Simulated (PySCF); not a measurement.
Molecule: SMILES CC(=O)NC1=CCOC1, C6H9NO2.

Bonds (- single, = double, # triple, : aromatic): C1-C2, C2=O3, C2-N4, N4-C5, C5=C6, C6-C7, C7-O8, O8-C9, C9-C5. C1 carries H10, H11, H12; N4 carries H13; C6 carries H14; C7 carries H15, H16; C9 carries H17, H18.

Frames of a GFN2-xTB Langevin trajectory at 200 K; GIAO PBE0/pcSseg-1 shieldings in PySCF 2.14, gas phase, non-relativistic; equivalent atoms averaged within each frame.

Scale: TMS for $^{13}$C (σ = 186.93 ppm) and $^{1}$H (σ = 31.72 ppm); $^{17}$O (σ = 336.08 ppm) against H2O; NH3 for $^{15}$N (σ = 267.73 ppm) (reference shieldings calculated alike). The references are static minima.

**Question.** How do the shifts (ppm) fluctuate along the trajectory?

**Answer.** 
```csv
time (fs),C2,C5,C6,C9,C7,C1,O3,O8,N4,H13
250,167.5,144.7,107.6,81.7,78.2,25.3,429.9,37.1,158.0,7.36
425,170.9,152.3,105.8,78.4,80.1,29.8,441.0,24.6,169.6,6.85
625,172.7,145.4,100.1,80.8,84.5,22.5,456.5,46.8,154.0,6.24
800,163.5,147.9,97.4,80.9,79.9,29.0,437.3,49.3,158.2,6.83
1000,161.5,144.7,97.2,82.6,81.4,21.6,429.9,30.8,155.9,6.43
mean of frames,167.2,147.0,101.6,80.9,80.8,25.6,438.9,37.7,159.1,6.74
standard deviation,4.7,3.2,4.8,1.6,2.4,3.7,10.9,10.5,6.1,0.43
```

5 frames give an uncertainty of the mean of about the standard deviation over 2.2 at best, since frames this close in time may not be independent; classical motion lacks zero-point vibration, and the reference would need the same averaging.

Time and hardware: 5 timed runs behind this (PBE0/pcSseg-1 NMR shielding; inputs of 18 atoms) needed 28 to 29 s of wall time each (median 28 s), on one thread of Intel Xeon Platinum 8488C. The hosts were shared with other jobs.
